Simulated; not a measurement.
The numbers below are computed, except where a source is named.
Task: Species: the lawrencium ion Lr46+. Configuration: [Kr] 4d10 4f11. Level of theory: scalar-relativistic Kohn-Sham, PBEsol, spin-polarised, spherical densities, point nucleus; open shells are filled with parallel spins first (spin-orbit coupling, left out, can overturn this in heavy ions) (a radial shooting solver on a logarithmic mesh with Libxc functionals). Some entries of the table are withheld. Estimate them.

| orbital | occ. | eigenvalue (hartree) | <r> (bohr) |
|---|---|---|---|
| 1s down | 1 | -5740.569 | 0.01138 |
| 1s up | 1 | -5740.568 | 0.01138 |
| 2s up | 1 | -1178.806 | 0.04775 |
| 2s down | 1 | -1178.798 | 0.04775 |
| 2p up | 3 | -944.8288 | 0.04632 |
| 2p down | 3 | -944.8201 | 0.04632 |
| 3s up | 1 | -357.6624 | 0.1235 |
| 3s down | 1 | -357.4871 | 0.1235 |
| 3p up | 3 | -294.2567 | 0.1307 |
| 3p down | 3 | -294.0608 | 0.1306 |
| 3d up | 5 | -249.7198 | 0.1195 |
| 3d down | 5 | -249.5641 | 0.1195 |
| 4s up | 1 | -142.6306 | 0.2598 |
| 4s down | 1 | -142.3731 | 0.2599 |
| 4p up | 3 | -121.3502 | 0.2827 |
| 4p down | 3 | -121.1172 | 0.2829 |
| 4d up | 5 | -104.0609 | 0.2875 |
| 4d down | 5 | -103.8305 | 0.2877 |
| 4f up | 7 | (1) | 0.2693 |
| 4f down | 4 | (2) | 0.2696 |
| 5s up | 0 | -74.52998 | 0.4747 |
| 5s down | 0 | -74.41075 | 0.4753 |
| 5p up | 0 | -65.97207 | 0.5153 |
| 5p down | 0 | -65.87176 | 0.5159 |

Result: 
(1) 4f up eigenvalue (hartree): -87.67225
(2) 4f down eigenvalue (hartree): -87.39942

Run time: the calculation behind this needed 0.25 s (wall time) on one thread (processor not recorded).
